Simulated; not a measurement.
```yaml
crystal:
  periodic: [false, false, false]
  atoms:
    - {symbol: C, position_ang: [-0.733218, 1.354074, 0.136297]}
    - {symbol: C, position_ang: [-0.077794, 0.003858, -0.501175]}
    - {symbol: Si, position_ang: [0.926182, -0.922785, 0.548125]}
    - {symbol: Cl, position_ang: [-1.314227, -1.347165, -0.897935]}
    - {symbol: H, position_ang: [-1.388627, 2.023017, -0.577436]}
    - {symbol: H, position_ang: [-1.060268, 1.261033, 0.565856]}
    - {symbol: H, position_ang: [0.102749, 1.775431, -0.078147]}
    - {symbol: H, position_ang: [0.274693, 0.254127, -1.713737]}
    - {symbol: H, position_ang: [0.418916, -1.290179, 1.913599]}
    - {symbol: H, position_ang: [2.001647, -0.200256, 0.613555]}
    - {symbol: H, position_ang: [1.437828, -2.156122, -0.309366]}
basis:
  gaussian: {orbitals: "6-311G**", final_grid: {core_spheres: 20, valence_spheres: 16, degree: 47}}
total_charge: 1
magnetization: {spin_polarized: true, initial_magnetization: 1}
hamiltonian: {xc: {name: revPBE0}, pseudopotentials: {relativity: none}}
scf: {lower_state_search: light}
output: {forces: true}
```

```sh
$ dft run in.yaml --threads 4 --pin off --events-out ev --progress --plain --max-ram 10444MiB
```

Shortened log:

```
Error: <dir> can't be read: No such file or directory (os error 2)
```
